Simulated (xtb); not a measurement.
The xtb input:
```
$ xtb mol.xyz --gfn 2 --chrg 1 --uhf 1 --etemp 5000 --json

# file mol.xyz
9

C      1.43646973    -0.33192309     0.77233591
Se     0.01776368     0.16430934    -0.42584659
C     -1.49741081    -0.23176581     0.68859745
H      1.39335021    -1.40350688     0.97191605
H      2.39274490    -0.08971693     0.31358720
H      1.33371012     0.20249750     1.71688143
H     -1.44849712    -1.26424698     1.03489391
H     -2.41075515    -0.07687321     0.11817061
H     -1.49887155     0.42746234     1.55773464
```

Task: Predict the total energy (a free energy at this electronic temperature) from GFN2-xTB (xtb 6.7.1).

Result: -10.029822 Ha

Task: Give the partial charges in atom order at the level GFN2-xTB.

Result: C1 -0.15, Se2 0.44, C3 -0.15, H4 0.14, H5 0.14, H6 0.14, H7 0.14, H8 0.14, H9 0.14
